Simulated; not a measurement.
A set of 12 reactions (substitution), with CCSD(T)/CBS values in kJ/mol:

```csv
reaction,ΔE
`FC([SiH3])Cl` + `BO` → `BOC(F)Cl` + SiH₄,31.1
`C[N]=[V]([NH2])([OH])[OH]` + `C[SiH](O)O` → `CO[SiH](C)O` + `[NH]=[V]([NH2])([OH])[OH]`,59.0
`BO[SiH2]C#C` + `O[SiH3]` → `C#CO[SiH3]` + `BO[SiH3]`,138.2
`NCOCO` + H–F → `NCOCF` + H₂O,-21.1
`O[SiH2]C(F)F` + HCl → `O[SiH2]C(F)Cl` + H–F,-14.3
`O[SiH]([SiH3])CCl` + HI → `ClCI` + `O[SiH2][SiH3]`,58.4
`[CH3][In]([Cl])[I]` + `C[O][GaH][OH]` → `C[O][GaH][O]C` + `[Cl][InH][I]`,101.5
`CC[SiH]([SiH3])Cl` + H–F → `FC[SiH]([SiH3])Cl` + CH₄,66.2
`CC[C@@H](C)[C@H](C)CC` + `C[N](C)[In]([OH])[O][SiH3]` → `C[O][In]([O][SiH3])[N](C)C` + `CCC(C)C(C)C`,62.6
`O=[CH][SnH3]` + `O=CO` → `O=COC=O` + `[SnH4]`,-2.3
`CC(F)[SiH2]N` + `C=N` → `C=NC(F)[SiH2]N` + CH₄,-20.4
`CC1=C(N)S1` + H–F → `NC1=C(F)S1` + CH₄,105.1
```

Program: an electronic-structure code. Geometries: PBE0-D4/def2-TZVP. ΔE: electronic, gas phase. CCSD(T)/CBS adds triple-zeta CCSD(T) − MP2 to the extrapolated MP2 energy (def2 sets, frozen cores). This one scheme is used for every species. Functionals use def2-TZVPP. B3LYP here is the variant with VWN-RPA as its local correlation; programs differ in this. Elements past krypton have def2 core potentials. For Ga, I, In, Sn, V outer-core shells are correlated without core-valence functions, which leaves a few kJ/mol of doubt a bond. Scalar relativity is left out up to krypton. Each species was taken in one conformer, which may not be the lowest.

Problem. Give the mean, mean absolute and largest difference (level minus CCSD(T)/CBS, kJ/mol) for: PBE-D4, r2SCAN-D4, PBE0-D4, B3LYP-D4, ωB97X-V, ωB97M-V, B2PLYP, PBE, r2SCAN, PBE0, CCSD(T)/def2-TZVPP, HF/def2-QZVPP, MP2/def2-QZVPP, MP2/CBS(def2). (Estimate.)

Solution. The program gave:
| level | mean | mean absolute | largest |
| --- | --- | --- | --- |
| PBE-D4 | -8.9 | 9.8 | -34.9 |
| r2SCAN-D4 | -9.0 | 11.4 | -39.4 |
| PBE0-D4 | -5.4 | 7.0 | -18.6 |
| B3LYP-D4 | -9.1 | 11.1 | -31.0 |
| ωB97X-V | -7.2 | 10.4 | -16.9 |
| ωB97M-V | -5.5 | 8.4 | -20.2 |
| B2PLYP | -6.0 | 8.5 | -22.8 |
| PBE | -9.7 | 11.3 | -38.5 |
| r2SCAN | -9.4 | 11.7 | -40.6 |
| PBE0 | -6.2 | 7.9 | -19.0 |
| CCSD(T)/def2-TZVPP | -2.6 | 4.6 | -10.8 |
| HF/def2-QZVPP | -9.9 | 16.1 | 27.0 |
| MP2/def2-QZVPP | 5.1 | 7.8 | 25.3 |
| MP2/CBS(def2) | 6.2 | 9.0 | 28.9 |

The largest T1 diagnostic in the set is 0.030, for `[NH]=[V]([NH2])([OH])[OH]` (customary mark 0.02).

CCSD(T)/CBS is a level of theory with its own doubt, and the functionals carry their triple-zeta basis error, so these figures describe this set and don't rank the functionals.

Wall-clock times of runs on species here (2 to 26 atoms): PBE-D4/def2-TZVPP single point (43 runs), 0.2 to 15 s each on 2 to 6 threads, plus one NVIDIA H100 GPU for 8 of the runs; CCSD(T)/def2-QZVPP single point (11 runs), 0.75 s to 8 min each on 2 threads, plus one NVIDIA H100 GPU for 2 of the runs; wB97M-V/def2-TZVPP single point (43 runs), 0.55 to 16 s each on 2 to 6 threads, plus one NVIDIA H100 GPU for 8 of the runs; PBE0-D4/def2-TZVP vibrational analysis (27 runs), 0.8 s to 3.3 min each on 2 to 4 threads, plus one NVIDIA H100 GPU for one of the runs. They ran on various AMD EPYC, Arm Neoverse and Intel Xeon processors (where recorded). Some hosts and some GPUs were shared, so the times are rough. The program was a development build.
